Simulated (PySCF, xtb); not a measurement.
Al(H)(F)2(AsH3) (AlAsF2H4), SMILES [AsH3].[F][AlH][F] (of its parts, which are bonded in the computed structure), neutral, multiplicity 1.

xtb with GFN2-xTB at its own geometry gives an orbital gap of 5.59 eV and a dipole moment of 3.72 D.

The structure is a stationary point at B3LYP-D3(BJ)/def2-SVP. The structure was generated by enumeration; whether it is a known compound was not checked.

What does HF/def2-TZVP in PySCF give? (Estimate from the structure and the level; the computed values follow.)

gap 14.13 eV (levels -11.67 and 2.46 eV), dipole 4.80 D.
